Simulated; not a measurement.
cis-[Fe(NCS)2(en)2]+ (C6H16FeN6S2⁺), 31 atoms. Hardware: 2 threads of AMD EPYC 7R13 on a shared host and a share (18 GiB) of an NVIDIA H100 80GB HBM3.

Correlated methods freeze 27 core orbitals; core or outer-core shells of Fe are correlated, in sets that lack core-valence functions. Single mean-field runs in def2-TZVP are fitted with def2-universal-jkfit.

Problem. How many basis functions does each of these runs have, and roughly what does it cost? PBE-D4/def2-TZVP, charge 0 quintet at the geometry of the charge 1 sextet, energy, from earlier orbitals; RPA@PBE/def2-SVP, charge 1 sextet, energy, from earlier orbitals; revPBE-D4/def2-TZVP, charge 1 sextet, energy, from earlier orbitals; PBE-D4/def2-TZVP, charge 1 quartet, energy, from earlier orbitals; PBE-D4/def2-SVP, charge 1 doublet, energy with a search over starts; PBE0-D4/def2-TZVP, charge 1 doublet, energy, from earlier orbitals; PBE-D4/def2-TZVP, charge 1 sextet, energy, from earlier orbitals; MP2/def2-SVP, charge 1 doublet, energy, from earlier orbitals; B97M-V/def2-TZVP, charge 2 quintet at the geometry of the charge 1 sextet, energy, from earlier orbitals; r2SCAN-D4/def2-TZVP, charge 1 sextet, energy and forces, from earlier orbitals; def2-SVP, charge 1 sextet, CASSCF(5,5) and NEVPT2 averaged over 1 sextets and 12 quartets and 9 doublets; MP2/def2-SVP, charge 1 sextet, energy, from earlier orbitals.

Solution. Other jobs shared the machine, so times can vary by a factor of up to 3.

| run | functions | fitting or Cholesky vectors | wall time | peak host memory (GiB) |
| --- | --- | --- | --- | --- |
| PBE-D4/def2-TZVP, charge 0 quintet at the geometry of the charge 1 sextet, energy, from earlier orbitals | 587 | 1720 | 6 s | 1.2 |
| MP2/def2-SVP, charge 1 doublet, energy, from earlier orbitals | 315 | 3225 | 9.1 s | 0.91 |
| PBE-D4/def2-TZVP, charge 1 quartet, energy, from earlier orbitals | 587 | 1720 | 12 s | 1.2 |
| MP2/def2-SVP, charge 1 sextet, energy, from earlier orbitals | 315 | 3227 | 14 s | 0.92 |
| RPA@PBE/def2-SVP, charge 1 sextet, energy, from earlier orbitals | 315 | 3227 | 15 s | 1.6 |
| revPBE-D4/def2-TZVP, charge 1 sextet, energy, from earlier orbitals | 587 | 1720 | 15 s | 1.1 |
| PBE0-D4/def2-TZVP, charge 1 doublet, energy, from earlier orbitals | 587 | 1720 | 17 s | 1.1 |
| B97M-V/def2-TZVP, charge 2 quintet at the geometry of the charge 1 sextet, energy, from earlier orbitals | 587 | 1720 | 17 s | 1.7 |
| PBE-D4/def2-TZVP, charge 1 sextet, energy, from earlier orbitals | 587 | 1720 | 18 s | 1.1 |
| r2SCAN-D4/def2-TZVP, charge 1 sextet, energy and forces, from earlier orbitals | 587 | 1720 | 20 s | 1.3 |
| PBE-D4/def2-SVP, charge 1 doublet, energy with a search over starts | 315 | 3698 | 29 s | 1.2 |
| def2-SVP, charge 1 sextet, CASSCF(5,5) and NEVPT2 averaged over 1 sextets and 12 quartets and 9 doublets | 315 | 6266 | 8.7 min | 2.9 |
